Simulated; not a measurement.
C₄H₂₀N₄NiO₂⁺, that is cis-[Ni(H2O)2(en)2]2+ with one electron more. Charge 1, multiplicity 2. Geometry PBE-D4/def2-SVP, that of the charge +2 triplet; atoms count from 1.

```xyz
31

Ni    0.242    0.269    0.185
O     2.101    1.357   -0.247
H     2.800    1.575    0.401
H     2.379    1.808   -1.068
O     0.330    1.346    2.096
H     0.673    2.253    2.223
H     0.156    1.021    3.001
N     0.447   -0.764   -1.645
C     1.577   -1.720   -1.479
C     1.474   -2.372   -0.108
N     1.438   -1.306    0.930
H    -0.405   -1.288   -1.901
H     0.626   -0.159   -2.461
H     1.598   -2.489   -2.279
H     2.520   -1.141   -1.554
H     0.537   -2.963   -0.029
H     2.312   -3.083    0.047
H     2.394   -0.948    1.073
H     1.173   -1.714    1.839
N    -0.942    1.856   -0.551
C    -2.356    1.394   -0.562
C    -2.614    0.570    0.691
N    -1.623   -0.541    0.750
H    -0.856    2.651    0.101
H    -0.696    2.245   -1.473
H    -3.075    2.237   -0.626
H    -2.511    0.776   -1.471
H    -2.470    1.197    1.594
H    -3.660    0.201    0.710
H    -1.930   -1.302    0.124
H    -1.639   -0.966    1.690
```

Single mean-field runs in def2-TZVP are fitted with def2-universal-jkfit.

Question: Estimate the Mulliken populations of the heavy atoms from the PBE0/def2-TZVP orbitals of the program.

Answer: 
```
atom  charge (e)  spin (α − β)  d electrons
 Ni1        0.37          0.94         8.97
  O2       -0.63          0.01            –
  O5       -0.63          0.01            –
  N8       -0.48          0.01            –
  C9       -0.15          0.00            –
 C10       -0.16          0.00            –
 N11       -0.45          0.03            –
 N20       -0.45          0.03            –
 C21       -0.16          0.00            –
 C22       -0.15          0.00            –
 N23       -0.48          0.01            –
```
Mulliken values depend strongly on the basis.

Question: Where does the spin sit?

Answer: Summed by element: Ni 0.94, O 0.01, H -0.03, N 0.08, C 0.00, of 1 unpaired in all. Largest on single atoms: Ni1 0.94, N20 0.03, N11 0.03.

Question: And the Mayer bond orders between heavy atoms (over 0.3)?

Answer: Ni1–N11 0.31 (2.11 Å); Ni1–N20 0.31 (2.11 Å); N8–C9 0.98 (1.49 Å); C9–C10 1.02 (1.52 Å); C10–N11 0.97 (1.49 Å); N20–C21 0.97 (1.49 Å); C21–C22 1.02 (1.52 Å); C22–N23 0.98 (1.49 Å).
